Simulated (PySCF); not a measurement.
## ¹⁹F chemical shifts

PySCF calculation with PBE0/pcSseg-1 with gauge-including orbitals and geometry from GFN2-xTB; isolated molecule, non-relativistic, rapidly exchanging positions averaged, one conformer.

Shieldings were converted by a linear fit to measured shifts: ¹⁹F (scatter 6.0 ppm rms, 7.0 ppm with the 5 outliers that the fit left out vs CFCl3, solution or neat liquid, with a term for F on sp3 carbon). Occasional misses reach two or three times the rms, and more in compound classes unlike the fitted ones.

(1) Give the ¹⁹F shifts of `CC#C/C(F)=C\F`, `N#CC[C@H]([SiH3])CF`.

(2) Order these by ¹⁹F shift, lowest first.
A. C=C(CF)CCOC
B. C#C[C@@H]1[SiH2][SiH2]C=C1F
C. C=C[C@]1(OC)C=C(F)[SiH2]O1
D. CC#C[SiH2]O[C@@H]1C[C@H](F)O1
E. C#C[SiH2][SiH2]C#CCF

Answers

(1) 
```tsv
compound	environment	δ (ppm)
[CH3:1][C:2]#[C:3]/[C:4]([F:5])=[CH:6]\[F:7]	F5: vinylic fluorine	-159.9
[CH3:1][C:2]#[C:3]/[C:4]([F:5])=[CH:6]\[F:7]	F7: vinylic fluorine	-165.2
N#CC[C@H]([SiH3])CF	fluorine on an sp3 carbon	-222.4
```

(2) E (-217.8 ppm, fluorine on an sp3 carbon), A (-201.9 ppm, fluorine on an sp3 carbon), C (-132.8 ppm, vinylic fluorine), D (-99.9 ppm, fluorine on an sp3 carbon), B (-53.6 ppm, vinylic fluorine).

Cost: 7 timed runs behind this (PBE0/pcSseg-1 NMR shielding; inputs of 11 to 19 atoms) needed 27 to 85 s of wall time each (median 53 s), on one thread of Arm Neoverse N1 or Arm Neoverse V1. The hosts were shared with other jobs.
